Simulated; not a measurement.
`CC#[C][GeH2][OH]` + `N[SiH](O)O` → `[OH][GeH2][NH][SiH](O)O` + `C#CC`  (ligand exchange at a Ge–C bond)

Isolated molecules relaxed with PBE0-D4/def2-TZVP; ΔE leaves out vibrations. CCSD(T)/CBS is the MP2 limit (def2-TZVPP, def2-QZVPP) plus CCSD(T) − MP2 in def2-TZVPP, frozen cores. This one scheme is used for every species. Functionals use def2-TZVPP. B3LYP here is the variant with VWN-RPA as its local correlation; programs differ in this. For Ge outer-core shells are correlated without core-valence functions, which leaves a few kJ/mol of doubt a bond. Scalar relativity is left out up to krypton. Each species was taken in one conformer, which may not be the lowest.

`CC#[C][GeH2][OH]`:

Cartesian coordinates in Å:
```
C 0.345 -1.150 -2.199
C 0.243 -0.391 -0.970
C 0.156 0.246 0.053
Ge 0.019 1.225 1.669
O -1.434 0.702 2.553
H 1.252 -0.879 -2.745
H 0.382 -2.222 -1.993
H -0.512 -0.957 -2.848
H -0.202 2.715 1.402
H 1.276 0.965 2.517
H -1.525 -0.254 2.561
```

`N[SiH](O)O`:

Z-matrix (Å, degrees):
```
Si
O 1 1.639
O 1 1.639 2 116.1
N 1 1.714 2 107.1 3 -119.6
H 1 1.475 2 104.4 3 114.2
H 2 0.959 1 117.1 3 74.9
H 3 0.959 1 117.0 2 -75.2
H 4 1.008 1 119.6 2 171.6
H 4 1.008 1 119.6 2 -46.2
```

`[OH][GeH2][NH][SiH](O)O`:

```xyz
13

O    -1.977    0.952   -0.302
Ge   -1.443   -0.109    1.048
N     0.373   -0.265    0.951
Si    1.196   -0.539   -0.528
O     2.320    0.656   -0.627
O     0.078   -0.560   -1.718
H    -1.756    1.875   -0.154
H    -1.806    0.517    2.404
H    -2.160   -1.422    0.737
H     0.894    0.127    1.720
H     1.890   -1.843   -0.634
H     3.033    0.527   -1.254
H    -0.641    0.083   -1.642
```

`C#CC`:

```xyz
7

C    -0.445   -0.254    1.621
C    -0.131   -0.075    0.477
C     0.248    0.142   -0.905
H    -0.723   -0.412    2.636
H     1.335    0.174   -1.010
H    -0.129   -0.662   -1.542
H    -0.156    1.086   -1.277
```

```csv
level,ΔE (kcal/mol),difference from CCSD(T)/CBS
r2SCAN-D4,-3.6,0.4
B3LYP-D4,-4.2,-0.2
ωB97X-V,-4.1,-0.1
B2PLYP,-2.8,1.2
r2SCAN,-3.2,0.8
MP2/def2-TZVPP,-3.2,0.8
SCS-MP2/def2-TZVPP,-2.9,1.1
CCSD(T)/def2-TZVPP,-3.6,0.4
SCS-MP2/def2-QZVPP,-3.1,0.9
HF/CBS(def2),-1.5,2.5
CCSD(T)/CBS,-4.0,0
```

Largest T1 diagnostic among the species: 0.012.

The D4 term adds −2.2 kcal/mol with B3LYP and −1.2 kcal/mol with PBE0; it sums over pairs of atoms, weighted by their polarisabilities, and B3LYP, whose exchange is more repulsive, gets the larger term. In def2-TZVPP, CCSD(T) changes the Hartree–Fock value by −2.1 kcal/mol (the triples alone add −0.3 kcal/mol) and MP2 changes it by −1.7 kcal/mol.

CCSD(T)/CBS has its own doubt, a few kJ/mol and more with outer-core shells, so smaller differences from it don't rank the levels.

Wall-clock times of runs on species here (7 to 13 atoms): PBE0-D4/def2-TZVPP single point (4 runs), 0.75 to 12 s each on 2 to 4 threads, plus one NVIDIA H100 GPU for one of the runs; r2SCAN-D4/def2-TZVPP single point (4 runs), 1.4 to 7.5 s each on 2 to 4 threads, plus one NVIDIA H100 GPU for one of the runs; wB97X-V/def2-TZVPP single point (4 runs), 2.1 to 11 s each on 2 to 4 threads, plus one NVIDIA H100 GPU for one of the runs; CCSD(T)/def2-QZVPP single point, 16 s on one NVIDIA H100 GPU, with 2 threads; MP2/def2-QZVPP single point (2 runs), 9.5 to 23 s each on 2 to 4 threads, plus one NVIDIA H100 GPU for one of the runs; PBE0-D4/def2-TZVP vibrational analysis (2 runs), 21 s to 1.7 min each on 2 to 4 threads. They ran on various AMD EPYC and Arm Neoverse processors. The hosts and some GPUs were shared, so the times are rough. The program was a development build.
